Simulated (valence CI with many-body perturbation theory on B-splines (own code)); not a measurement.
Values are calculated unless marked as measured or tabulated.
# Ladder of approximations for Ds78+

Method: valence CI with perturbative core correlation (CI+MBPT): four valence electrons over a frozen Dirac-Fock core [Ar] 3d10, a basis of 11 s, 11 p, 9 d, 7 f, 5 g, 2 h, 1 i functions for each j, with the one-electron correlation potential Σ1 (screened to all orders), the two-electron term Σ2, the three-electron term Σ3, Breit, model QED; selected single and double excitations, second order for the rest (own B-spline code, finite nucleus).

No measured spectrum was set against this ion. As an estimate, large intervals hold to a few tenths of a per cent, small ones and those within an open d or f shell to about a per cent.

Each rung adds one term. CI alone is the Dirac-Coulomb CI over the frozen core; QED comes last and gives the full result, which names the levels. Energies are above (4s^2 4p1/2^2) J=0 on the same rung, in × 10³ cm⁻¹.

Levels are named by their leading jj configuration (3d3/2^4 stands for four electrons in 3d with j = 3/2), which in mixed levels can hold well under half, so a name can repeat and another be missing.

| Level | CI alone |
| --- | --- |
| (4s^2 4p1/2 4p3/2) J=1 | 6918.6 |
| (4s^2 4p1/2 4p3/2) J=2 | 6975.6 |
| (4s 4p1/2^2 4p3/2) J=2 | 8572.1 |
| (4s 4p1/2^2 4p3/2) J=1 | 8770.0 |
| (4s^2 4p1/2 4d3/2) J=2 | 9256.7 |
| (4s^2 4p1/2 4d3/2) J=1 | 9545.5 |
| (4s^2 4p1/2 4d5/2) J=2 | 10677 |
| (4s^2 4p1/2 4d5/2) J=3 | 10698 |
| (4s 4p1/2^2 4d3/2) J=1 | 10925 |
| (4s 4p1/2^2 4d3/2) J=2 | 10988 |
| (4s 4p1/2^2 4d5/2) J=3 | 12312 |
| (4s 4p1/2^2 4d5/2) J=2 | 12425 |
| (4s^2 4p1/2 4f5/2) J=3 | 13122 |
| (4s^2 4p1/2 4f5/2) J=2 | 13215 |
| (4s^2 4p1/2 4f7/2) J=3 | 13593 |
| (4s^2 4p1/2 4f7/2) J=4 | 13602 |

Q: What do these energies become with core correlation, Breit and QED?

A: (4s^2 4p1/2 4p3/2) J=1 6855.7 (-62.94); (4s^2 4p1/2 4p3/2) J=2 6910.2 (-65.36); (4s 4p1/2^2 4p3/2) J=2 8506.4 (-65.73); (4s 4p1/2^2 4p3/2) J=1 8698.8 (-71.27); (4s^2 4p1/2 4d3/2) J=2 9168.8 (-87.93); (4s^2 4p1/2 4d3/2) J=1 9447.6 (-97.88); (4s^2 4p1/2 4d5/2) J=2 10570 (-106.55); (4s^2 4p1/2 4d5/2) J=3 10590 (-108.17); (4s 4p1/2^2 4d3/2) J=1 10838 (-87.04); (4s 4p1/2^2 4d3/2) J=2 10898 (-89.46); (4s 4p1/2^2 4d5/2) J=3 12203 (-108.70); (4s 4p1/2^2 4d5/2) J=2 12317 (-108.68); (4s^2 4p1/2 4f5/2) J=3 12999 (-122.53); (4s^2 4p1/2 4f5/2) J=2 13094 (-120.40); (4s^2 4p1/2 4f7/2) J=3 13463 (-129.91); (4s^2 4p1/2 4f7/2) J=4 13469 (-132.32).

Q: How does the ionisation energy move along the ladder, and which term matters most?

A: CI alone 7251.5, + Σ1 7254.2, + Σ2 7255.3, + Σ3 7255.1, + Breit 7238.8, + QED 7237.3 eV. The largest step is Breit, -16.2 eV. NIST lists 7230 ± 120 eV (theoretical).

Time and hardware: the calculation behind this took 3 min on one thread of Arm Neoverse V2. The host was shared with other jobs, which can slow a run.
